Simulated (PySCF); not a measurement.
**Simulated absorption spectrum**

Species: 1,1,1-trifluoro-2-propanol, C3H5F3O.
Cartesian coordinates in Å at the GFN2-xTB level; atoms count from 1:
```
atom  x, y, z in Å
C1     1.121   -0.860    0.010
C2     0.151    0.235   -0.416
O3     0.715    1.482   -0.130
C4    -1.183    0.071    0.329
F5    -1.804   -1.068   -0.005
F6    -2.028    1.075    0.021
F7    -1.055    0.075    1.658
H8     0.697   -1.839   -0.194
H9     2.050   -0.742   -0.539
H10    1.330   -0.764    1.072
H11   -0.091    0.141   -1.489
H12    0.096    2.192   -0.343
```

Level of theory: TDDFT PBE0/def2-SVPD, vertical, gas phase, core orbitals frozen in the response in PySCF 2.14.0, density-fitted response routines.

Each state is given a Gaussian of 0.4 eV full width at half maximum, with ε(max) = 2.175×10⁸ f / Δν̃ (Δν̃ the width in cm⁻¹). The width is an assumption, not a result. The curve ends short of the highest state used, and states not computed would add to its high-energy end.

| E (eV) | ε (L mol⁻¹ cm⁻¹) |
| --- | --- |
| 7.09 | 1 |
| 7.14 | 2 |
| 7.19 | 4 |
| 7.25 | 12 |
| 7.30 | 24 |
| 7.35 | 44 |
| 7.40 | 76 |
| 7.46 | 130 |
| 7.51 | 185 |
| 7.56 | 242 |
| 7.61 | 289 |
| 7.67 | 319 |
| 7.72 | 315 |
| 7.77 | 286 |
| 7.82 | 237 |
| 7.88 | 169 |
| 7.93 | 116 |
| 7.98 | 73 |
| 8.03 | 43 |
| 8.09 | 21 |
| 8.14 | 13 |
| 8.19 | 13 |
| 8.24 | 23 |
| 8.30 | 53 |
| 8.35 | 102 |
| 8.40 | 180 |
| 8.45 | 292 |
| 8.50 | 434 |
| 8.56 | 625 |
| 8.61 | 772 |
| 8.66 | 880 |
| 8.71 | 934 |
| 8.77 | 942 |
| 8.82 | 945 |
| 8.87 | 1011 |
| 8.92 | 1205 |
| 8.98 | 1669 |
| 9.03 | 2246 |
| 9.08 | 2929 |
| 9.13 | 3600 |
| 9.19 | 4196 |
| 9.24 | 4388 |
| 9.29 | 4253 |
| 9.34 | 3827 |

Question: Locate the maxima and give the states behind the curve.

Answer: 161 nm (7.69 eV), ε about 320, made up of S1 (100%); 142 nm (8.75 eV), ε about 940, made up of S2 (92%) (hardly more than a shoulder); 134 nm (9.24 eV), ε about 4400, made up of S3 (12%) and S4 (78%) (ε in L mol⁻¹ cm⁻¹; maxima over ε = 5, shares over 10%). The states used: S1 7.69 eV (f 0.0048); S2 8.70 eV (f 0.013); S3 9.17 eV (f 0.0088); S4 9.24 eV (f 0.051); S5 9.41 eV (f 0.0096); S6 9.94 eV (f 0.0070).

Question: What would ε be at 9.24 eV, the highest of these maxima, with half the width (0.2 eV)?

Answer: About 7930 L mol⁻¹ cm⁻¹ against 4390, a factor of about 1.8; a lone state at its own centre would give exactly 2.

Question: Does any computed singlet lie in the visible range?

Answer: No computed singlet lies in the visible range (380 to 750 nm); the lowest, at 161 nm, stands 4.43 eV above its violet end (3.26 eV).

Question: Coming from long wavelengths, where does ε first pass 100 L mol⁻¹ cm⁻¹?

Answer: At about 167 nm (7.43 eV), 0.26 eV below S1.

One conformer stands for the species.

Without π bonds the low states may be Rydberg-like; a valence basis with one diffuse set may place them up to an eV too high.

Cost: the TDDFT PBE0/def2-SVPD run behind this (12 atoms in its input) took 24 s of wall time on one thread of Arm Neoverse V1, with a peak memory of 0.76 GiB. The host was shared with other jobs, which can slow a run.
